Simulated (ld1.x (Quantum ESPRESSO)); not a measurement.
PBE TM dataset for Cd, scalar-relativistic all-electron reference.

The input file (ld1.x (Quantum ESPRESSO) 7.5):

```
&input
   title='Cd', zed=48., rel=1, dft='PBE', iswitch=3,
   config='[Kr] 4d10 5s1 5p0',
   nld=3, rlderiv=2.95, eminld=-4.0, emaxld=5.0, deld=0.02
 /
 &inputp
   pseudotype=2, tm=.true., lloc=1,
   nlcc=.false.,
   file_pseudopw='Cd.UPF', file_wfcaegen='ae.wfc', file_wfcncgen='nc.wfc', file_beta='beta', file_chi='chi'
 /
3
5S  1  0   1.00   0.00  2.45  2.45  0.0
4D  3  2  10.00   0.00  1.75  1.75  0.0
5P  2  1   0.00   0.00  2.70  2.70  0.0
 &test
   configts(1)='4d10 5s1 5p0'
 /
```

Command:

```bash
ld1.x < Cd.in > Cd.out
```

Resulting log (shortened: banner, matrices, multipoles, cross overlaps and the repeated all-electron block are left out):

```
Program LD1 v.7.5
     --------------------------- All-electron run ----------------------------

     Cd
     scalar relativistic calculation

     atomic number is 48.00
     dft =PBE   lsd =0 sic =0 latt =0  beta=0.20 tr2=1.0E-14
     Exchange-correlation= PBE
                           (   1   4   3   4   0   0   0)
     mesh =1239 r(mesh) =  99.86297 a.u. xmin = -7.00 dx = 0.01250
     1 Ry =  13.60569312 eV, c = 137.03599908

     n l     nl                  e(Ry)          e(Ha)          e(eV)
     1 0     1S 1( 2.00)     -1950.2585      -975.1292    -26534.6180
     2 0     2S 1( 2.00)      -290.0848      -145.0424     -3946.8042
     2 1     2P 1( 6.00)      -260.3516      -130.1758     -3542.2635
     3 0     3S 1( 2.00)       -54.5908       -27.2954      -742.7459
     3 1     3P 1( 6.00)       -44.8376       -22.4188      -610.0466
     4 0     4S 1( 2.00)        -8.4343        -4.2171      -114.7540
     4 1     4P 1( 6.00)        -5.5727        -2.7863       -75.8198
     3 2     3D 1(10.00)       -29.5763       -14.7882      -402.4063
     4 2     4D 1(10.00)        -1.5075        -0.7537       -20.5100
     5 0     5S 1( 1.00)        -0.9597        -0.4799       -13.0579
     5 1     5P 1( 0.00)        -0.5420        -0.2710        -7.3746

     final scf error:  2.3E-15 reached in  28 iterations

     Etot =  -11188.632128 Ry,   -5594.316064 Ha, -152229.095197 eV

     Ekin =   11642.799731 Ry,    5821.399866 Ha,  158408.360233 eV
     Encl =  -27022.639846 Ry,  -13511.319923 Ha, -367661.745121 eV
     Eh   =    4499.395803 Ry,    2249.697901 Ha,   61217.398530 eV
     Exc  =    -308.187815 Ry,    -154.093908 Ha,   -4193.108839 eV

     normalization and overlap integrals

     s(1S/1S) =  1.000000  <r> =   0.0304  <r2> =    0.0012  r(max) =   0.0196
     s(2S/2S) =  1.000000  <r> =   0.1317  <r2> =    0.0204  r(max) =   0.1112
     s(2P/2P) =  1.000000  <r> =   0.1149  <r2> =    0.0161  r(max) =   0.0888
     s(3S/3S) =  1.000000  <r> =   0.3583  <r2> =    0.1468  r(max) =   0.3259
     s(3P/3P) =  1.000000  <r> =   0.3571  <r2> =    0.1480  r(max) =   0.3178
     s(4S/4S) =  1.000000  <r> =   0.8794  <r2> =    0.8761  r(max) =   0.7916
     s(4P/4P) =  1.000000  <r> =   0.9603  <r2> =    1.0567  r(max) =   0.8427
     s(3D/3D) =  1.000000  <r> =   0.3347  <r2> =    0.1333  r(max) =   0.2668
     s(4D/4D) =  1.000000  <r> =   1.2720  <r2> =    1.9586  r(max) =   0.9790
     s(5S/5S) =  1.000000  <r> =   2.6503  <r2> =    8.0032  r(max) =   2.2340
     s(5P/5P) =  1.000000  <r> =   3.4559  <r2> =   13.7146  r(max) =   2.8329

     ------------------------ End of All-electron run ------------------------

     --------------------- Generating NC pseudopotential ---------------------

      Generating local pot.: lloc=1, matching radius rcloc =   2.7000

      Wfc   5S  rcut= 2.469  Using Troullier-Martins method

      Wfc   4D  rcut= 1.740  Using Troullier-Martins method

     ------------------- End of pseudopotential generation -------------------

     Computing logarithmic derivative in   2.95964
     Computing logarithmic derivative in   2.95964
     Computing the partial wave expansion
     R is outside the sphere for l=    0 j= 0.00
       no projector for channel:   1
     R is outside the sphere for l=    2 j= 0.00

     ---------------------- Testing the pseudopotential ----------------------

     Cd
     scalar relativistic calculation

     atomic number is 48.00   valence charge is 12.00
     dft =PBE   lsd =0 sic =0 latt =0  beta=0.20 tr2=1.0E-14
     mesh =1239 r(mesh) =  99.86297 xmin = -7.00 dx = 0.01250

     n l     nl             e AE (Ry)        e PS (Ry)    De AE-PS (Ry)
     3 2     4D   1(10.00)       -1.50745       -1.50746        0.00001
     1 0     5S   1( 1.00)       -0.95974       -0.95974        0.00000
     2 1     5P   1( 0.00)       -0.54202       -0.54202        0.00000

     eps = 1.1E-15  iter = 11

     Etot =  -11188.632128 Ry,   -5594.316064 Ha, -152229.095197 eV
     Etotps =   -91.626801 Ry,     -45.813401 Ha,   -1246.646138 eV

     Ekin =      76.852892 Ry,      38.426446 Ha,    1045.636861 eV
     Encl =    -149.362799 Ry,     -74.681400 Ha,   -2032.184407 eV
     Ehrt =      79.374940 Ry,      39.687470 Ha,    1079.951073 eV
     Ecxc =     -12.728194 Ry,      -6.364097 Ha,    -173.175908 eV
     Epseu=     -85.763639 Ry,     -42.881820 Ha,   -1166.873756 eV

     ---------------------- End of pseudopotential test ----------------------
```

Generation and configuration tests took about 1.6 s on one core of a shared server CPU.

Transferability test of the new file with ld1.x, input:

```
&input
   title='Cd', zed=48., rel=1, dft='PBE', iswitch=2,
   config='[Kr] 4d10 5s1 5p0'
 /
 &test
   file_pseudo='Cd.UPF', nconf=8,
   configts(1)='4d10 5s1 5p0',
   configts(2)='4d10 5s2 5p0',
   configts(3)='4d10 5s0 5p0',
   configts(4)='4d9 5s0 5p0',
   configts(5)='4d9 5s2 5p1',
   configts(6)='4d10 5s0 5p1',
   configts(7)='4d10 5s0 5p2',
   configts(8)='4d8 5s0 5p0'
 /
```

```bash
ld1.x < Cd.test.in > Cd.test.out
```

Pseudopotential blocks of its output, shortened (energy terms left out; the distinct warnings before each block abridged to one line each):

```
     ---------------------- Testing the pseudopotential ----------------------

     n l     nl             e AE (Ry)        e PS (Ry)    De AE-PS (Ry)
     3 2     4D   1(10.00)       -1.50745       -1.50746        0.00001
     1 0     5S   1( 1.00)       -0.95974       -0.95974        0.00000
     2 1     5P   1( 0.00)       -0.54202       -0.54202        0.00000

     eps = 2.9E-15  iter = 11

     Etot =  -11188.632128 Ry,   -5594.316064 Ha, -152229.095197 eV
     Etotps =   -91.626801 Ry,     -45.813401 Ha,   -1246.646141 eV

     ---------------------- End of pseudopotential test ----------------------

          ---------------------- Testing the pseudopotential ----------------------

     n l     nl             e AE (Ry)        e PS (Ry)    De AE-PS (Ry)
     3 2     4D   1(10.00)       -0.86235       -0.86496        0.00260
     1 0     5S   1( 2.00)       -0.41595       -0.41706        0.00111
     2 1     5P   1( 0.00)       -0.08698       -0.08748        0.00050

     eps = 9.3E-15  iter = 31

     Etot =  -11189.313619 Ry,   -5594.656809 Ha, -152238.367353 eV
     Etotps =   -92.309099 Ry,     -46.154550 Ha,   -1255.929279 eV
     dEtot_ae =      -0.681491 Ry
     dEtot_ps =      -0.682298 Ry,   Delta E=       0.000807 Ry

     ---------------------- End of pseudopotential test ----------------------

          ---------------------- Testing the pseudopotential ----------------------

     n l     nl             e AE (Ry)        e PS (Ry)    De AE-PS (Ry)
     3 2     4D   1(10.00)       -2.23756       -2.23603       -0.00153
     1 0     5S   1( 0.00)       -1.56658       -1.56428       -0.00230
     2 1     5P   1( 0.00)       -1.07267       -1.07068       -0.00200

     eps = 1.6E-15  iter =  7

     Etot =  -11187.373385 Ry,   -5593.686692 Ha, -152211.969123 eV
     Etotps =   -90.368967 Ry,     -45.184484 Ha,   -1229.532435 eV
     dEtot_ae =       1.258743 Ry
     dEtot_ps =       1.257834 Ry,   Delta E=       0.000909 Ry

     ---------------------- End of pseudopotential test ----------------------

          ---------------------- Testing the pseudopotential ----------------------

     n l     nl             e AE (Ry)        e PS (Ry)    De AE-PS (Ry)
     3 2     4D   1( 9.00)       -3.36791       -3.40470        0.03679  !
     1 0     5S   1( 0.00)       -2.37125       -2.37586        0.00461
     2 1     5P   1( 0.00)       -1.77919       -1.77441       -0.00477

     eps = 9.0E-16  iter = 12

     Etot =  -11184.579779 Ry,   -5592.289889 Ha, -152173.960183 eV
     Etotps =   -87.558118 Ry,     -43.779059 Ha,   -1191.288890 eV
     dEtot_ae =       4.052349 Ry
     dEtot_ps =       4.068683 Ry,   Delta E=      -0.016334 Ry

     ---------------------- End of pseudopotential test ----------------------

          ---------------------- Testing the pseudopotential ----------------------

     n l     nl             e AE (Ry)        e PS (Ry)    De AE-PS (Ry)
     3 2     4D   1( 9.00)       -1.26867       -1.30120        0.03253  !
     1 0     5S   1( 2.00)       -0.58792       -0.58875        0.00083
     2 1     5P   1( 1.00)       -0.18563       -0.18391       -0.00172

     eps = 4.7E-15  iter = 19

     Etot =  -11188.384156 Ry,   -5594.192078 Ha, -152225.721371 eV
     Etotps =   -91.361965 Ry,     -45.680983 Ha,   -1243.042862 eV
     dEtot_ae =       0.247972 Ry
     dEtot_ps =       0.264836 Ry,   Delta E=      -0.016865 Ry

     ---------------------- End of pseudopotential test ----------------------

          ---------------------- Testing the pseudopotential ----------------------

     n l     nl             e AE (Ry)        e PS (Ry)    De AE-PS (Ry)
     3 2     4D   1(10.00)       -1.62258       -1.62492        0.00234
     1 0     5S   1( 0.00)       -1.03381       -1.03347       -0.00034
     2 1     5P   1( 1.00)       -0.60173       -0.60143       -0.00029

     eps = 4.4E-15  iter =  9

     Etot =  -11188.207411 Ry,   -5594.103706 Ha, -152223.316637 eV
     Etotps =   -91.202069 Ry,     -45.601034 Ha,   -1240.867360 eV
     dEtot_ae =       0.424716 Ry
     dEtot_ps =       0.424733 Ry,   Delta E=      -0.000016 Ry

     ---------------------- End of pseudopotential test ----------------------

          ---------------------- Testing the pseudopotential ----------------------

     n l     nl             e AE (Ry)        e PS (Ry)    De AE-PS (Ry)
     3 2     4D   1(10.00)       -1.12300       -1.12732        0.00432
     1 0     5S   1( 0.00)       -0.58278       -0.58306        0.00028
     2 1     5P   1( 2.00)       -0.20444       -0.20462        0.00017

     eps = 6.5E-15  iter = 15

     Etot =  -11188.602876 Ry,   -5594.301438 Ha, -152228.697212 eV
     Etotps =   -91.597639 Ry,     -45.798820 Ha,   -1246.249372 eV
     dEtot_ae =       0.029251 Ry
     dEtot_ps =       0.029162 Ry,   Delta E=       0.000089 Ry

     ---------------------- End of pseudopotential test ----------------------

          Warning: n=3, l=2 expected 0 nodes, found 1
     ---------------------- Testing the pseudopotential ----------------------

     n l     nl             e AE (Ry)        e PS (Ry)    De AE-PS (Ry)
     3 2     4D   1( 8.00)       -4.59522       -4.67442        0.07920  !
     1 0     5S   1( 0.00)       -3.24650       -3.27805        0.03155  !
     2 1     5P   1( 0.00)       -2.56540       -2.56349       -0.00191

     eps = 9.3E-15  iter = 11

     Etot =  -11180.606266 Ry,   -5590.303133 Ha, -152119.897787 eV
     Etotps =   -83.525947 Ry,     -41.762973 Ha,   -1136.428400 eV
     dEtot_ae =       8.025862 Ry
     dEtot_ps =       8.100855 Ry,   Delta E=      -0.074993 Ry

     ---------------------- End of pseudopotential test ----------------------
```
